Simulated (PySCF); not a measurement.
PySCF was given this input:
```python
from pyscf import gto, scf, dft

mol = gto.Mole()
mol.atom = '''
    C    -1.02179729    0.00441857   -0.05802083
    Cl    0.54796997   -0.00236959    0.03111544
    H    -1.58802518    0.94412265   -0.09525762
    H    -1.59668052   -0.93035099   -0.08557986
'''
mol.basis = 'aug-cc-pvdz'
mol.charge = 1
mol.verbose = 5
mol.build()

mf = dft.RKS(mol)
mf.xc = 'camb3lyp'
mf.kernel()
```

Problem. What does this run give for the HOMO energy, Mulliken (on the basis functions themselves) charges in atom order, number of basis functions, total energy?

Solution. 
The HOMO energy comes out as -18.20 eV and the Mulliken (on the basis functions themselves) charges in atom order comes out as C1 0.51, Cl2 0.51, H3 -0.01, H4 -0.01. The number of basis functions is 68 and the total energy is -499.1121 Eh.
